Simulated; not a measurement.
The numbers below are computed, except where a source is named.
Valence configurations of the thorium ion Th2+ (all share [Rn]). Level of theory: scalar-relativistic Kohn-Sham, r2SCAN, spin-unpolarised, spherical densities, finite nucleus; meta-GGA in the generalised Kohn-Sham scheme; Fermi nuclear charge, rms radius 5.7848 fm (a radial shooting solver on a logarithmic mesh with Libxc functionals). Energies are relative to 5f1 6d1; eigenvalues in eV.

| valence | E (eV) | e(5f) | e(6d) | e(7p) | e(7s) |
|---|---|---|---|---|---|
| 5f1 6d1 | 0.000 | -13.146 | -13.345 | - | - |
| 5f2 | 0.864 | -10.580 | - | - | - |
| 5f0.5 6d1 7s0.5 | 0.111 | -15.382 | -14.537 | - | -14.550 |
| 6d1 7s1 | 0.902 | - | -15.725 | - | -15.512 |
| 6d1 7p1 | 5.728 | - | -16.556 | -11.273 | - |
| 5f1 6d0.5 7p0.5 | 2.059 | -14.520 | -14.329 | -10.161 | - |
| 5f0.5 6d1.5 | 0.123 | -14.574 | -13.966 | - | - |
| 5f1.5 6d0.5 | 0.262 | -11.810 | -12.732 | - | - |
| 5f1 7p1 | 4.189 | -15.853 | - | -10.883 | - |
| 5f1 6d0.5 7s0.5 | -0.125 | -13.923 | -13.910 | - | -14.155 |

NIST lists [Rn] 5f1 6d1 as the ground configuration; this level of theory puts 5f1 6d0.5 7s0.5 lower, by 0.125 eV. The energies are those of spherical spin-averaged densities, not of single terms.

Time and hardware: 10 timed runs behind this took 0.12 to 0.14 s of wall time each (median 0.13 s), on one thread (processor not recorded).
